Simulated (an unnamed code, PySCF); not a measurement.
In(Cl)2(OH)(OH2) (Cl2H3InO2), SMILES O.[OH][In]([Cl])[Cl] (of its parts, which are bonded in the computed structure), neutral, multiplicity 1. Atoms are numbered in the order given.

```xyz
8

In     0.0229     0.0034    -0.1215
Cl     1.6229     1.6407     0.3581
Cl     0.4893    -2.2571     0.2283
O     -1.5021     0.5261    -1.3472
H     -1.7276    -0.0994    -2.0438
O     -1.6941     0.7486     1.2004
H     -2.1805     0.8748     0.3496
H     -1.5624     1.6255     1.5850
```
Charge 0, spin multiplicity 1.

Geometry: PBE0-D3(BJ)/def2-SVP. The def2 effective core potentials stand for the cores of In; spin–orbit coupling is left out. One conformer was computed; it need not be the lowest.

Two levels are set side by side: PBE-D3(BJ)/def2-SVP (unnamed code) and PBE0-D3(BJ)/def2-SVP (unnamed code). Each level has its own optimised geometry; the coordinates shown are those of the second. Frequencies come from the Hessian of PySCF at each geometry. Differences are taken from unrounded values.

| quantity | PBE0-D3(BJ) |
|---|---|
| mean bond length (Å) | 1.701 |
| bond In1–Cl2 (Å) | 2.339 |
| bond In1–Cl3 (Å) | 2.334 |
| bond In1–O4 (Å) | 2.025 |
| bond In1–O6 (Å) | 2.291 |
| bond O4–H5 (Å) | 0.963 |
| bond O6–H7 (Å) | 0.988 |
| bond O6–H8 (Å) | 0.967 |
| highest harmonic wavenumber (cm⁻¹) | 3914 |
| mean harmonic wavenumber (cm⁻¹) | 999 |
| zero-point energy (kcal/mol) | 25.72 |

What does PBE-D3(BJ) give, and how far is it from PBE0-D3(BJ)? (Estimate from the structure and the level; the computed values follow.)


```json
[
 {"quantity": "mean bond length (Å)", "PBE-D3(BJ)": "1.724", "PBE-D3(BJ) minus PBE0-D3(BJ)": "0.023"},
 {"quantity": "bond In1–Cl2 (Å)", "PBE-D3(BJ)": "2.358", "PBE-D3(BJ) minus PBE0-D3(BJ)": "0.019"},
 {"quantity": "bond In1–Cl3 (Å)", "PBE-D3(BJ)": "2.355", "PBE-D3(BJ) minus PBE0-D3(BJ)": "0.020"},
 {"quantity": "bond In1–O4 (Å)", "PBE-D3(BJ)": "2.065", "PBE-D3(BJ) minus PBE0-D3(BJ)": "0.039"},
 {"quantity": "bond In1–O6 (Å)", "PBE-D3(BJ)": "2.328", "PBE-D3(BJ) minus PBE0-D3(BJ)": "0.036"},
 {"quantity": "bond O4–H5 (Å)", "PBE-D3(BJ)": "0.977", "PBE-D3(BJ) minus PBE0-D3(BJ)": "0.014"},
 {"quantity": "bond O6–H7 (Å)", "PBE-D3(BJ)": "1.011", "PBE-D3(BJ) minus PBE0-D3(BJ)": "0.023"},
 {"quantity": "bond O6–H8 (Å)", "PBE-D3(BJ)": "0.979", "PBE-D3(BJ) minus PBE0-D3(BJ)": "0.012"},
 {"quantity": "highest harmonic wavenumber (cm⁻¹)", "PBE-D3(BJ)": "3717", "PBE-D3(BJ) minus PBE0-D3(BJ)": "-197"},
 {"quantity": "mean harmonic wavenumber (cm⁻¹)", "PBE-D3(BJ)": "960", "PBE-D3(BJ) minus PBE0-D3(BJ)": "-39"},
 {"quantity": "zero-point energy (kcal/mol)", "PBE-D3(BJ)": "24.71", "PBE-D3(BJ) minus PBE0-D3(BJ)": "-1.01"}
]
```

GGA bonds tend to be longer and softer than those of functionals with exact exchange. Differences between two approximate levels are no errors against the true value.
